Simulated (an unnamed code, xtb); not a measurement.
# Relative energy of two isomers of CH6FSi2−

Structure a: `C[SiH-][SiH2]F`, a singlet. Structure b: `F[SiH2]C[SiH2-]`, a singlet. Both are isolated ions in the gas phase, relaxed with PBE-D3(BJ)/def2-SVPD; the shapes shown needn't be the lowest conformers.

a (Å):

```xyz
10

C    -0.4258   -3.0154    2.6820
F    -2.8978   -2.8008   -0.7091
Si   -0.3079   -1.6150    1.2782
Si   -1.1977   -2.8823   -0.4898
H    -1.4607   -3.0604    3.0826
H    -0.1492   -4.0392    2.3513
H     0.2325   -2.7463    3.5359
H     1.0592   -2.0586    0.6592
H    -0.6895   -2.4565   -1.8662
H    -1.0122   -4.4062   -0.4991
```

b (Å):

```yaml
atoms:
  - { symbol: C, position_ang: [0.5446, 2.7291, 0.2170] }
  - { symbol: F, position_ang: [0.1494, -0.2219, -0.1661] }
  - { symbol: Si, position_ang: [-0.5974, 1.2821, 0.2101] }
  - { symbol: Si, position_ang: [-0.6759, 4.2242, 0.8027] }
  - { symbol: H, position_ang: [-1.6413, 1.3620, -0.8718] }
  - { symbol: H, position_ang: [-1.2138, 0.9889, 1.5488] }
  - { symbol: H, position_ang: [1.3699, 2.6178, 0.9480] }
  - { symbol: H, position_ang: [0.9824, 2.9297, -0.7806] }
  - { symbol: H, position_ang: [-2.0004, 3.4404, 0.4893] }
  - { symbol: H, position_ang: [-0.7069, 3.7907, 2.2992] }
```

Energies in hartree; the thermal terms are from PBE-D3(BJ)/def2-SVPD harmonic frequencies (ideal gas, rigid rotor, one conformer each, 298.15 K, 1 atm) and include the zero-point energy:

|  | a | b |
| --- | --- | --- |
| E, CCSD(T)/def2-SVPD | −719.075257 | −719.075863 |
| E, MP2/def2-SVPD | −719.001258 | −719.003317 |
| E, MP2/def2-TZVPPD | −719.492168 | −719.495518 |
| zero-point energy | 0.060060 | 0.058659 |
| H(298 K) − E | 0.068336 | 0.066292 |
| G(298 K) − E | 0.028532 | 0.028411 |

Question: Correct the CCSD(T) difference for the basis set by the MP2 change, then work out ΔE, ΔE₀, ΔH and ΔG for a → b in kcal/mol (1 Eh = 627.51 kcal/mol) and the equilibrium ratio [b]/[a].

Answer: 1. Differences b − a: CCSD(T) −0.000606, MP2 in the small set −0.002059, MP2 in the large set −0.003350 Eh.
2. ΔE = −0.000606 + (−0.003350 − (−0.002059)) = −0.001897 Eh = −1.19 kcal/mol.
3. ΔE₀ = ΔE + ΔZPE = −0.001897 + (−0.001401) Eh = −2.07 kcal/mol.
4. ΔH = ΔE + (−0.002044) Eh = −2.47 kcal/mol.
5. ΔG = ΔE + (−0.000121) Eh = −1.27 kcal/mol, so ΔS = (ΔH − ΔG)/T = −16.9 J/(mol K).
6. kT = 0.9442 mEh, so K = [b]/[a] = exp(−ΔG/kT) = exp(+2.14) ≈ 8.5.

The sums favour b, but ΔE leans on the basis-set step (CCSD(T) alone has the other sign or is under 1 kcal/mol), so the order isn't settled. An error of 1 kcal/mol in ΔG would change K by a factor of 5.4. GFN2-xTB, HF/STO-3G, PBE-D3(BJ)/def2-SVPD gave ΔE the other sign. Mirror images and further conformers aren't counted.

As drawn, b has 1 C–Si, 1 Si–H in place of 1 Si–Si, 1 C–H.

Other levels gave ΔE = +14.7 (GFN2-xTB); +8.6 (HF/STO-3G, GFN2-xTB geometries); −2.1 (r2SCAN-D4/def2-SVPD, GFN2-xTB geometries); +1.7 (PBE-D3(BJ)/def2-SVPD); 0.0 (HF/def2-SVPD); −1.3 (MP2/def2-SVPD); −0.4 (CCSD(T)/def2-SVPD) kcal/mol. The correlated steps freeze 12 core orbitals. Programs: unnamed code, xtb 6.7.1.

Wall-clock times with 10 atoms in the input: unnamed code (12 runs), 0.12 to 81 s each. They ran on 2 threads of Arm Neoverse V2. The hosts were shared, so the times are rough. The unnamed code was a development build.
